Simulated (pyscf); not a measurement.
Optimised with ωB97X-D3(BJ)/def2-SVP in PySCF.

### Question
Cl–SiH₂–Si•(Cl)–Cl → •H₂Si–Si(Cl)(Cl)–Cl
Surface: doublet. Broken: Cl–Si. Formed: Cl–Si. Give ΔE‡ and ΔE from ωB97M-D3(BJ)/def2-TZVP, relative to the reactant's lowest minimum found.

### Answer
ΔE‡ = 48.9 kcal/mol, ΔE = -1.1 kcal/mol. Zero-point energy shifts the barrier by -1.6 kcal/mol. It is a group migration, with an imaginary mode of 1273i cm⁻¹. This is the saddle that the search found; another between the same sides may lie lower.
